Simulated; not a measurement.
Cm66+, configuration [Ar] 3d10 4s2.

Method: non-relativistic Kohn-Sham, PBE, spin-polarised, spherical densities, point nucleus; relativity is left out, which matters for an element this heavy; computed with a radial shooting solver on a logarithmic mesh with Libxc functionals.

Energy parts (Ry):
total: -49096.3328
kinetic: 49092.9350
electron-nucleus: -105071.3582
Hartree: 7484.0315
exchange-correlation: -601.9411

Orbitals (lengths in bohr, moments of r in powers of bohr; r(max) is where P^2 peaks):
orbital  occ.  eigenvalue (Ry)  <1/r>   r(max)
1s          2        -8374.898  95.45  0.01046
2s          2        -1713.572  22.73  0.05644
2p          6        -1671.291  22.77  0.04364
3s          2        -644.5356  9.223   0.1503
3p          6        -624.7188  9.182   0.1405
3d         10        -588.7561  9.105   0.1090
4s          2        -333.4066  4.837   0.3026
4p          0        -324.4276  4.796   0.2962
5s          0        -204.0650  2.991   0.5129

The highest occupied level is 4s at -4536.2 eV. Summed over all electrons, <r^2> = 0.6459 bohr^2, which gives a Langevin (diamagnetic) susceptibility term of -0.512 x 10^-6 cm^3/mol.

Run time: the calculation behind this took 0.13 s of wall time on one thread (processor not recorded).
